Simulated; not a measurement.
Calculated with an electronic-structure code (gas phase, PBE0-D4/def2-TZVP geometries, no zero-point term in ΔE). CBS: MP2 limit from def2 TZ/QZ plus the TZ coupled-cluster correction, frozen cores. One conformer a species, not always the lowest. Close contacts that the SMILES don't draw, and that count in the energies: Cl···B 2.09 Å in `BC(C)(C)Cl`.

Reaction (formal exchange of groups at a B–C bond): `B/C=C(/O)OC` + `CC(C)Cl` → `BC(C)(C)Cl` + `C=C(O)OC`

```
      species  SCS-MP2/def2-QZVPP energy (Eh)
`B/C=C(/O)OC`                      -293.31685
    `CC(C)Cl`                      -578.04665
 `BC(C)(C)Cl`                      -603.40783
   `C=C(O)OC`                      -267.94933
```

Work out ΔE.

ΔE = (-603.40783) + (-267.94933) − (-293.31685) − (-578.04665) = 0.00634 Eh = +0.17 eV. CCSD(T)/CBS gives +0.13 eV.

Largest T1 diagnostic among the species: 0.013.

The D4 term adds −0.05 eV with B3LYP and −0.02 eV with PBE0; it sums over pairs of atoms, weighted by their polarisabilities, and B3LYP, whose exchange is more repulsive, gets the larger term. In def2-TZVPP, CCSD(T) changes the Hartree–Fock value by −0.27 eV (the triples alone add −0.04 eV) and MP2 changes it by −0.29 eV.

B3LYP here is the variant with VWN-RPA as its local correlation; programs differ in this.

Wall-clock times of runs on species here (11 to 13 atoms): PBE0-D4/def2-TZVPP single point (4 runs), 1.9 to 4.1 s each; CCSD(T)/def2-TZVPP single point (4 runs), 1.9 to 6.8 min each. They ran on 2 to 4 threads of Arm Neoverse V1 or Arm Neoverse V2. The hosts were shared, so the times are rough. The program was a development build.
